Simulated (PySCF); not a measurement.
# TDDFT excited states: C4H7ClGe

Compound: C4H7ClGe.
SMILES: `C=[CH][GeH]([Cl])[CH]=C`

Theory: PySCF 2.14.0, density-fitted response routines, TDDFT B3LYP/def2-SVPD, vertical, gas phase, core orbitals frozen in the response. The structure is a single PBE0-D3(BJ)/def2-SVP conformer in the gas phase; no vibrational or solvent corrections. The B3LYP/def2-SVPD calculation is non-relativistic and has no spin–orbit coupling, an omission that weighs most on germanium. Torsions of this conformer, `[CH2:1]=[CH:2][GeH:3]([Cl:4])[CH:5]=[CH2:6]`: C1–C2–Ge3–Cl4 -115°, C2–Ge3–C5–C6 118°.

| state | E (eV) | λ (nm) | f | main configurations (H = HOMO, L = LUMO) |
| --- | --- | --- | --- | --- |
| S1 | 5.82 | 213.2 | 0.0081 | H→L (67%), H-2→L (11%), H-1→L (10%) |
| S2 | 6.13 | 202.1 | 0.0034 | H-2→L (81%), H→L (11%) |
| S3 | 6.23 | 199.1 | 0.043 | H-3→L (43%), H-1→L (38%) |
| S4 | 6.37 | 194.6 | 0.013 | H-1→L+1 (33%), H-2→L+1 (23%), H-3→L (23%) |
| S5 | 6.51 | 190.5 | 0.0053 | H-2→L+1 (61%), H-1→L+1 (25%) |
| S6 | 6.68 | 185.5 | 0.215 | H-3→L+1 (39%), H-1→L+1 (14%), H→L+1 (13%) |

The lowest singlet lies at 5.82 eV (213 nm, ultraviolet) and is weak; its leading configuration is HOMO→LUMO (67%). The strongest level in the table is S6 at 6.68 eV (185 nm, f = 0.215). It is the last of those listed, so stronger ones may follow. Löwdin shares by element: HOMO carbon 73% or more, germanium 7% (atoms not listed hold the other 20%); LUMO carbon 51% or more, germanium 12%, chlorine 8% (atoms not listed hold the other 29%). Weighted by f, the mean energy of these states is 6.57 eV. Of the 6 states listed, 3 reach f = 0.01 and none stays under 0.0005. The oscillator strengths of these states sum to 0.287; summed over the whole spectrum of an exact calculation they would give the number of electrons, 80 (Thomas–Reiche–Kuhn). Only the lowest 6 singlets were computed, as vertical energies without vibronic structure.

Timing: the TDDFT B3LYP/def2-SVPD run behind this (13 atoms in its input) took 54 s (wall time) on one thread (processor not recorded).
